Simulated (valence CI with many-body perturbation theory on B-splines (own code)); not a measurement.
The numbers below are computed, except where a source is named.
# Level structure of Db⁷⁴⁺

Method: valence CI with perturbative core correlation (CI+MBPT): three valence electrons over a frozen Dirac-Fock core [Ar] 3d10, a basis of 11 s, 11 p, 10 d, 8 f, 5 g, 2 h functions for each j, with the one-electron correlation potential Σ1, the two-electron term Σ2, the three-electron term Σ3, Breit, model QED; selected CI, second order for the rest, scaled by the run's own slope (own B-spline code, finite nucleus).

No measured spectrum was set against this ion. As an estimate, large intervals hold to a few tenths of a per cent, small ones and those within an open d or f shell to about a per cent.

Levels 136 to 180 of 188, with energies above the lowest level, (4s^2 4p1/2) J=1/2. "Leading %" is the weight of the configuration and term that name the level; weights of strongly mixed levels are sums over their largest components and can fall short, so below about 35 % the name and the second component can differ from the true leading terms, or belong to a minority configuration. In the jj column 3d3/2^4 stands for four electrons in 3d with j = 3/2.

| No. | Configuration | Term | J | E (× 10³ cm⁻¹) | Leading % | g | Second component | Leading jj |
| --- | --- | --- | --- | --- | --- | --- | --- | --- |
| 136 | 4s4d4f | ²P° | 3/2 | 19931 | 33 | 1.277 | 25 % 4s4d4f ⁴D° | 4s 4d3/2 4f5/2 (96 %) |
| 137 | 4s4d4f | ⁴D° | 1/2 | 19946 | 50 | 0.479 | 40 % 4s4d4f ²P° | 4s 4d3/2 4f5/2 (95 %) |
| 138 | 4s4d4f | ⁴F° | 7/2 | 20065 | 34 | 1.125 | 23 % 4s4d4f ²G° | 4s 4d3/2 4f7/2 (95 %) |
| 139 | 4s4d4f | ⁴G° | 9/2 | 20067 | 31 | 1.143 | 24 % 4s4d4f ⁴F° | 4s 4d3/2 4f7/2 (96 %) |
| 140 | 4p4d² | ⁴D° | 7/2 | 20096 | 36 | 1.216 | 26 % 4p4d² ²F° | 4p1/2 4d5/2^2 (90 %) |
| 141 | 4p4d² | ²G° | 9/2 | 20109 | 36 | 1.115 | 24 % 4p4d² ⁴G° | 4p1/2 4d5/2^2 (92 %) |
| 142 | 4s4d4f | ⁴P° | 5/2 | 20111 | 34 | 1.308 | 29 % 4s4d4f ⁴D° | 4s 4d3/2 4f7/2 (98 %) |
| 143 | 4p4d² | ²D° | 3/2 | 20130 | 28 | 1.292 | 23 % 4p4d² ²P° | 4p1/2 4d5/2^2 (95 %) |
| 144 | 4p4d² | ²F° | 5/2 | 20140 | 38 | 1.077 | 27 % 4p4d² ²D° | 4p1/2 4d5/2^2 (95 %) |
| 145 | 4s4d4f | ⁴H° | 11/2 | 20144 | 54 | 1.124 | 32 % 4s4d4f ²H° | 4s 4d3/2 4f7/2 (92 %) |
| 146 | 4s4d4f | ²G° | 7/2 | 20160 | 29 | 1.102 | 29 % 4s4d4f ²F° | 4s 4d3/2 4f7/2 (89 %) |
| 147 | 4s4d4f | ²H° | 9/2 | 20176 | 59 | 0.966 | 19 % 4s4d4f ⁴H° | 4s 4d3/2 4f7/2 (92 %) |
| 148 | 4s4d4f | ²F° | 5/2 | 20211 | 35 | 1.139 | 23 % 4s4d4f ²D° | 4s 4d3/2 4f7/2 (94 %) |
| 149 | 4p4d² | ²P° | 1/2 | 20250 | 69 | 0.649 | 21 % 4p4d² ⁴D° | 4p1/2 4d5/2^2 (97 %) |
| 150 | 4s4d4f | ²P° | 3/2 | 20253 | 41 | 1.121 | 24 % 4s4d4f ²D° | 4s 4d3/2 4f7/2 (90 %) |
| 151 | 4s²5p | ²P° | 1/2 | 20613 | 99 | 0.661 |  | 4s^2 5p1/2 (99 %) |
| 152 | 4s4d4f | ⁴G° | 9/2 | 20754 | 52 | 1.124 | 29 % 4s4d4f ²G° | 4s 4d5/2 4f5/2 (97 %) |
| 153 | 4s4d4f | ⁴G° | 7/2 | 20759 | 32 | 1.122 | 32 % 4s4d4f ⁴F° | 4s 4d5/2 4f5/2 (98 %) |
| 154 | 4s4d4f | ⁴D° | 5/2 | 20774 | 40 | 1.149 | 33 % 4s4d4f ⁴F° | 4s 4d5/2 4f5/2 (98 %) |
| 155 | 4s4d4f | ⁴D° | 3/2 | 20806 | 46 | 1.137 | 24 % 4s4d4f ⁴P° | 4s 4d5/2 4f5/2 (98 %) |
| 156 | 4s4d4f | ²H° | 11/2 | 20834 | 45 | 1.138 | 28 % 4s4d4f ⁴H° | 4s 4d5/2 4f5/2 (90 %) |
| 157 | 4s4d4f | ⁴P° | 1/2 | 20836 | 80 | 2.141 | 18 % 4s4d4f ⁴D° | 4s 4d5/2 4f5/2 (99 %) |
| 158 | 4s4d4f | ²G° | 7/2 | 20855 | 63 | 0.957 | 8 % 4s4d4f ⁴G° | 4s 4d5/2 4f5/2 (93 %) |
| 159 | 4s4d4f | ²F° | 5/2 | 20891 | 55 | 0.940 | 22 % 4s4d4f ²D° | 4s 4d5/2 4f5/2 (97 %) |
| 160 | 4s4d4f | ²D° | 3/2 | 20918 | 53 | 1.038 | 27 % 4s4d4f ⁴P° | 4s 4d5/2 4f5/2 (92 %) |
| 161 | 4s4d4f | ²H° | 9/2 | 20937 | 68 | 0.946 | 13 % 4s4d4f ⁴H° | 4s 4d5/2 4f5/2 (94 %) |
| 162 | 4s4d4f | ²P° | 1/2 | 20970 | 72 | 0.626 | 21 % 4s4d4f ⁴D° | 4s 4d5/2 4f5/2 (97 %) |
| 163 | 4s4d4f | ⁴H° | 13/2 | 20979 | 100 | 1.219 |  | 4s 4d5/2 4f7/2 (100 %) |
| 164 | 4s4d4f | ⁴F° | 9/2 | 21021 | 63 | 1.238 | 32 % 4s4d4f ²G° | 4s 4d5/2 4f7/2 (99 %) |
| 165 | 4p4d4f | ⁴I | 9/2 | 21051 | 59 | 0.805 | 31 % 4p4d4f ²H | 4p1/2 4d3/2 4f5/2 (100 %) |
| 166 | 4s4d4f | ²F° | 7/2 | 21107 | 58 | 1.094 | 23 % 4s4d4f ²G° | 4s 4d5/2 4f7/2 (95 %) |
| 167 | 4s4d4f | ²H° | 11/2 | 21116 | 77 | 1.101 | 14 % 4s4d4f ⁴H° | 4s 4d5/2 4f7/2 (96 %) |
| 168 | 4s4d4f | ²D° | 5/2 | 21136 | 45 | 1.300 | 31 % 4s4d4f ⁴P° | 4s 4d5/2 4f7/2 (98 %) |
| 169 | 4p4d4f | ⁴G | 5/2 | 21164 | 38 | 0.803 | 34 % 4p4d4f ²F | 4p1/2 4d3/2 4f5/2 (95 %) |
| 170 | 4s4d4f | ⁴G° | 11/2 | 21174 | 55 | 1.181 | 42 % 4s4d4f ²H° | 4s 4d5/2 4f7/2 (95 %) |
| 171 | 4s4d4f | ²D° | 3/2 | 21181 | 49 | 1.055 | 37 % 4s4d4f ²P° | 4s 4d5/2 4f7/2 (91 %) |
| 172 | 4p²4d | ⁴P | 3/2 | 21187 | 18 | 1.055 | 15 % 4p²4d ²D | 4p3/2^2 4d3/2 (64 %) |
| 173 | 4s4d4f | ²F° | 7/2 | 21199 | 55 | 1.217 | 36 % 4s4d4f ⁴D° | 4s 4d5/2 4f7/2 (98 %) |
| 174 | 4p4d4f | ⁴H | 7/2 | 21202 | 44 | 0.827 | 32 % 4p4d4f ²G | 4p1/2 4d3/2 4f5/2 (91 %) |
| 175 | 4s4p5s | ⁴P° | 1/2 | 21203 | 83 | 2.327 | 16 % 4s4p5s ²P° | 4s 4p1/2 5s (99 %) |
| 176 | 4p²4d | ⁴P | 1/2 | 21255 | 45 | 1.661 | 21 % 4p²4d ²P | 4p3/2^2 4d3/2 (88 %) |
| 177 | 4p4d4f | ²D | 3/2 | 21265 | 24 | 0.932 | 18 % 4p4d4f ⁴F | 4p1/2 4d3/2 4f5/2 (63 %) |
| 178 | 4p²4d | ²F | 5/2 | 21269 | 26 | 1.121 | 25 % 4p²4d ⁴D | 4p3/2^2 4d3/2 (90 %) |
| 179 | 4s4d4f | ²D° | 5/2 | 21272 | 49 | 1.046 | 38 % 4s4d4f ²F° | 4s 4d5/2 4f7/2 (96 %) |
| 180 | 4p²4d | ²F | 7/2 | 21291 | 29 | 1.037 | 23 % 4p²4d ²G | 4p3/2^2 4d3/2 (80 %) |

Cost: the calculation behind this took 1.7 min of wall time on one thread of AMD EPYC 7R43 (Zen 3). The host was shared with other jobs.
